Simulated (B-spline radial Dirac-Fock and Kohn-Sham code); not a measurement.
Characteristic X-ray lines: Mt⁸⁴⁺

System: the Mt⁸⁴⁺ ion, [Ar] 3d7 (predicted ground configuration).

Input file task.json (cfg lists n, l and occupation; rrms is the nuclear radius in fm):

```json
{"items": [{
  "Z": 109,
  "q": 84,
  "cfg": [[1, 0, 2], [2, 0, 2], [2, 1, 6], [3, 0, 2], [3, 1, 6], [3, 2, 7]],
  "A": 277,
  "rrms": 6.0196,
  "do": ["binding"]
}]}
```

Launch: `python xray_run.py task.json out`

Calculated with a radial B-spline solver, using Dirac-Fock ΔSCF + Breit + QED. A line energy is the difference of two single-hole energies; the list is a selection of electric-dipole transitions between resolved j subshells. No correlation.

```tsv
line	energy (eV)	wavelength (Å)
K-M3	171334.9	0.072364
K-M2	168939.9	0.073390
K-L3	152017.7	0.081559
K-L2	142758.3	0.086849
L1-M3	29588.0	0.41904
L1-M2	27193.0	0.45594
L2-M1	25740.3	0.48167
L3-M1	16480.9	0.75229
```
